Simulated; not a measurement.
Results of a calculation; reference values are marked as such.
All-electron atom: Mg II in [He] 2s2 2p4 3s1 3p2 (not the ground configuration). Code: a radial shooting solver on a logarithmic mesh with Libxc functionals. Model: scalar-relativistic Kohn-Sham, TASK exchange with Perdew-Wang LDA correlation, spin-unpolarised, spherical densities, finite nucleus; meta-GGA in the generalised Kohn-Sham scheme; Fermi nuclear charge, rms radius 3.057 fm.

X-ray form factor f0, the Fourier transform of the density (f0(0) = 11):

sin(theta)/lambda (1/angstrom),f0 (electrons)
0.05,10.575
0.1,9.549
0.15,8.407
0.2,7.468
0.25,6.786
0.3,6.276
0.4,5.433
0.5,4.621
0.6,3.859
0.8,2.695
1,2.021
1.25,1.602
1.5,1.391
2,1.128

Time and hardware: the run behind this took 0.35 s on one thread (processor not recorded).
